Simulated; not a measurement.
`C[O][AlH][Cl]` + H₂ → `[AlH2][Cl]` + CH₃OH  (hydrogenolysis of the Al–O bond)

Isolated molecules relaxed with PBE0-D4/def2-TZVP; ΔE leaves out vibrations. CBS: MP2 limit from def2 TZ/QZ plus the TZ coupled-cluster correction, frozen cores. This one scheme is used for every species. DFT in def2-TZVPP. B3LYP here is the variant with VWN-RPA as its local correlation; programs differ in this. One conformer a species, not always the lowest.

```csv
level,ΔE (kJ/mol)
r2SCAN-D4,129.5
ωB97X-V,120.4
B3LYP,118.5
BHLYP,117.6
CAM-B3LYP,120.9
MP2/def2-SVP,126.9
SCS-MP2/def2-QZVPP,127.1
HF/CBS(def2),109.3
```

Problem. What does CCSD(T)/CBS give? (Estimate.)

Solution. The calculation gave: +123.7 kJ/mol. The listed levels differ from it by 5.8, -3.3, -5.2, -6.1, -2.8, 3.2, 3.4, -14.4 kJ/mol.

Largest T1 diagnostic among the species: 0.011.

From r2SCAN to r2SCAN0 (25 % exact exchange), in def2-TZVPP and without D4, ΔE moves by −4.7 kJ/mol. In def2-TZVPP, CCSD(T) changes the Hartree–Fock value by +14.7 kJ/mol (the triples alone add +3.4 kJ/mol) and MP2 changes it by +23.1 kJ/mol. Leaving LDA and LC-ωPBE aside and taking each functional with its dispersion term where it has one, the values, not all of them listed here, spread over 14.8 kJ/mol, from B97M-V to BLYP-D4. LDA lies +7.0 kJ/mol from PBE without D4.

CCSD(T)/CBS has its own doubt, a few kJ/mol and more with outer-core shells, so smaller differences from it don't rank the levels.

Wall-clock times of runs on species here (2 to 8 atoms): CCSD(T)/def2-SVP single point (4 runs), 0.1 to 2 s each; r2SCAN-D4/def2-TZVPP single point (4 runs), 0.2 to 4.1 s each; CCSD(T)/def2-TZVPP single point (4 runs), 0.1 to 38 s each; PBE0-D4/def2-TZVP vibrational analysis (4 runs), 0.15 to 91 s each. They ran on 2 to 4 threads of Arm Neoverse V1 (where recorded). Some hosts were shared, so the times are rough. The program was a development build.
